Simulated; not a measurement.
Reactions of CH$_{3}$Cl$_{3}$HfO (`C[O][Hf]([Cl])([Cl])[Cl]`).

Isolated molecules relaxed with PBE0-D4/def2-TZVP; ΔE leaves out vibrations. CCSD(T)/CBS adds triple-zeta CCSD(T) − MP2 to the extrapolated MP2 energy (def2 sets, frozen cores). This one scheme is used for every species. Functionals use def2-TZVPP. Triplets are unrestricted, without spin–orbit coupling. def2 core potentials past Kr. For Br, Ga, Hf, Se outer-core shells are correlated without core-valence functions, which leaves a few kJ/mol of doubt a bond. Scalar relativity is left out up to krypton. One conformer a species, not always the lowest. Close contacts that the SMILES don't draw, and that count in the energies: H···Hf 2.67 Å in `CC[Se][Hf]([Cl])([Cl])[Cl]`.

```tsv
reaction	PBE0-D4 (kcal/mol)
`C[O][Hf]([Cl])([Cl])[Cl]` + HBr → `[Cl][Hf]([Cl])([Cl])[Br]` + CH₃OH	-1.1
`C[O][Hf]([Cl])([Cl])[Cl]` + `C1N[SiH2]S1` → `C[SiH]1NCS1` + `[OH][Hf]([Cl])([Cl])[Cl]`	-22.7
`C[O][Hf]([Cl])([Cl])[Cl]` + `CC[SeH]` → `CC[Se][Hf]([Cl])([Cl])[Cl]` + CH₃OH	12.2
`C[O][Hf]([Cl])([Cl])[Cl]` + NH₃ → `[NH2][Hf]([Cl])([Cl])[Cl]` + CH₃OH	19.7
`C[O][Hf]([Cl])([Cl])[Cl]` + H₂Se → `[Cl][Hf]([Cl])([Cl])[SeH]` + CH₃OH	13.1
`C[O][Hf]([Cl])([Cl])[Cl]` + `C[O][Ga]([OH])[SH]` → `C[O][Ga]([SH])[O]C` + `[OH][Hf]([Cl])([Cl])[Cl]`	5.0
`C[O][Hf]([Cl])([Cl])[Cl]` + H₂O → `C[O][Hf]([OH])([Cl])[Cl]` + HCl	7.8
`C[O][Hf]([Cl])([Cl])[Cl]` + HCl → `[Cl][Hf]([Cl])([Cl])[Cl]` + CH₃OH	-1.2
`C[O][Hf]([Cl])([Cl])[Cl]` + H₂O → `[OH][Hf]([Cl])([Cl])[Cl]` + CH₃OH	3.8
`C[O][Hf]([Cl])([Cl])[Cl]` → `[CH2]` (triplet) + `[OH][Hf]([Cl])([Cl])[Cl]`	94.0
```

Question: Give the CCSD(T)/CBS values in the same order. (An estimate is asked.)

Answer: Computed: -0.8, -22.9, 12.2, 20.4, 13.6, 5.0, 7.6, -0.3, 4.6, 94.1 kcal/mol.

Largest T1 diagnostic: 0.014, for `C[O][Hf]([OH])([Cl])[Cl]`.

Wall times of runs on species here (2 to 13 atoms): PBE0-D4/def2-TZVPP single point (20 runs), 0.2 to 13 s each on 2 to 4 threads, plus one NVIDIA H100 GPU for 3 of the runs; PBE0-D4/def2-TZVP vibrational analysis (15 runs), 0.8 s to 3.7 min each on 2 to 4 threads, plus one NVIDIA H100 GPU for one of the runs. They ran on various AMD EPYC and Arm Neoverse processors (where recorded). Some hosts and some GPUs were shared, so the times are rough. The program was a development build.
